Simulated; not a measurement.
Stepwise reaction of `CCB(F)F` with hydrogen chloride, as a gas-phase model of exchange steps in deposition or etching. ΔE in kJ/mol; ΔG adds harmonic PBE0-D4 terms to CCSD(T)/CBS, at 1 bar.

Computed with an electronic-structure code on PBE0-D4/def2-TZVP structures; ΔE is electronic, products minus reactants. CBS: MP2 limit from def2 TZ/QZ plus the TZ coupled-cluster correction, frozen cores. This one scheme is used for every species. Functionals use def2-TZVPP. B3LYP here is the variant with VWN-RPA as its local correlation; programs differ in this. One conformer a species, not always the lowest.

| step | reaction | PBE-D4 | B3LYP-D4 | ωB97M-V | CCSD(T)/CBS | ΔG(400 K) |
| --- | --- | --- | --- | --- | --- | --- |
| 1 | `CCB(F)F` + HCl → `CCB(F)Cl` + H–F | 57.0 | 66.3 | 65.1 | 60.0 | 64.1 |
| 2 | `CCB(F)Cl` + HCl → `CCB(Cl)Cl` + H–F | 50.8 | 59.9 | 59.0 | 51.4 | 56.1 |

Task: By hand: ΔE of the 2 steps together at CCSD(T)/CBS.

Result: (60.0) + (51.4) = 111.4 kJ/mol, or 55.7 kJ/mol a step.

In ΔE each step is lower than the one before. All are uphill at CCSD(T)/CBS. ΔG lies between 56.1 and 64.1 kJ/mol a step. PBE-D4 differs from CCSD(T)/CBS by -3.0 to -0.6 kJ/mol a step. Isolated molecules leave out the surface, adducts and barriers. Largest T1 diagnostic: 0.011.

Wall-clock times of runs on species here (2 to 10 atoms): PBE-D4/def2-TZVPP single point (5 runs), 0.2 to 2.5 s each; PBE0-D4/def2-TZVP vibrational analysis (5 runs), 1.2 s to 2.4 min each. They ran on 2 to 4 threads of Arm Neoverse V1 or Arm Neoverse V2 (where recorded). Some hosts were shared, so the times are rough. The program was a development build.
